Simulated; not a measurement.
Reactions of `BC(=O)O`.

Computed with an electronic-structure code on PBE0-D4/def2-TZVP structures; ΔE is electronic, products minus reactants. CBS: MP2 limit from def2 TZ/QZ plus the TZ coupled-cluster correction, frozen cores. This one scheme is used for every species. For Ge outer-core shells are correlated without core-valence functions, which leaves a few kJ/mol of doubt a bond. Scalar relativity is left out up to krypton. Each species was taken in one conformer, which may not be the lowest.

| reaction | CCSD(T)/CBS(def2) (kJ/mol) |
| --- | --- |
| `BC(=O)O` + CH₃SH → `BSC` + `O=CO` | -106 |
| `BC(=O)O` + `[CH3][GeH2][F]` → `[BH2][GeH]([CH3])[F]` + `O=CO` | ? |
| `BC(=O)O` + `OC[SiH](F)F` → `BOC[SiH](F)F` + `O=CO` | -148 |
| `BC(=O)O` + HCl → `BCl` + `O=CO` | ? |
| `BC(=O)O` + `OCBF` → `BCBF` + `O=C(O)O` | -119 |
| `BC(=O)O` + `BN(B)CC` → `CCBC(=O)O` + `BNB` | ? |
| `BC(=O)O` + CH₃NH₂ → `BNC` + `O=CO` | -155 |
| `BC(=O)O` + `COC(O)S` → `BSC(O)OC` + `O=CO` | -108 |
| `BC(=O)O` + `OC(F)[SiH3]` → `BC(F)[SiH3]` + `O=C(O)O` | -68 |

Q: Fill in the missing values. (Best estimate.)

A: the program gave: `BC(=O)O` + `[CH3][GeH2][F]` → `[BH2][GeH]([CH3])[F]` + `O=CO`: +14.3 kJ/mol; `BC(=O)O` + HCl → `BCl` + `O=CO`: -93.1 kJ/mol; `BC(=O)O` + `BN(B)CC` → `CCBC(=O)O` + `BNB`: -73.2 kJ/mol.

Largest T1 diagnostic: 0.019, for `BC(=O)O`.

Wall-clock times of runs on species here: PBE0-D4/def2-TZVP vibrational analysis (15 runs), 1.5 s to 2.7 min each. They ran on 2 to 4 threads of various AMD EPYC, Arm Neoverse and Intel Xeon processors (where recorded). Some shared hosts; development build.
